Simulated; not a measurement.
Reaction (redistribution): `[CH3][AlH][CH2]S` + `CO[SiH2][GeH3]` → `CO[SiH2][AlH][CH3]` + `S[CH2][GeH3]`

Program: an electronic-structure code. Geometries: PBE0-D4/def2-TZVP. ΔE: electronic, gas phase. CCSD(T)/CBS is the MP2 limit (def2-TZVPP, def2-QZVPP) plus CCSD(T) − MP2 in def2-TZVPP, frozen cores. Functionals use def2-TZVPP. B3LYP here is the variant with VWN-RPA as its local correlation; programs differ in this. For Ge outer-core shells are correlated without core-valence functions, which leaves a few kJ/mol of doubt a bond. Scalar relativity is left out up to krypton. Each species was taken in one conformer, which may not be the lowest. Close contacts that the SMILES don't draw, and that count in the energies: S···Al 2.50 Å in `[CH3][AlH][CH2]S`.

```csv
level,ΔE (kJ/mol),difference from CCSD(T)/CBS
PBE-D4,60.9,4.7
r2SCAN-D4,68.2,12.0
PBE0-D4,59.8,3.6
ωB97X-V,55.8,-0.4
ωB97M-V,64.4,8.2
PBE,60.0,3.8
r2SCAN,68.1,11.9
PBE0,59.0,2.8
B3LYP,56.5,0.3
HF/def2-TZVPP,44.3,-11.9
SCS-MP2/def2-TZVPP,54.4,-1.8
CCSD(T)/def2-TZVPP,55.2,-1.0
MP2/def2-QZVPP,60.0,3.8
SCS-MP2/def2-QZVPP,54.6,-1.6
HF/CBS(def2),44.0,-12.2
CCSD/CBS(def2),53.7,-2.5
CCSD(T)/CBS,56.2,0
```

Largest T1 diagnostic among the species: 0.012.

In def2-TZVPP, CCSD(T) changes the Hartree–Fock value by +10.9 kJ/mol (the triples alone add +2.5 kJ/mol) and MP2 changes it by +15.2 kJ/mol.

CCSD(T)/CBS has its own doubt, a few kJ/mol and more with outer-core shells, so smaller differences from it don't rank the levels.

Wall times of runs on species here (9 to 14 atoms): PBE-D4/def2-TZVPP single point (4 runs), 2.8 to 4.3 s each; wB97X-V/def2-TZVPP single point (4 runs), 9.5 to 14 s each; MP2/def2-QZVPP single point (4 runs), 29 to 40 s each; CCSD(T)/def2-TZVPP single point (4 runs), 2.1 to 17 min each. They ran on 2 to 4 threads of Arm Neoverse V1. The hosts were shared, so the times are rough. The program was a development build.
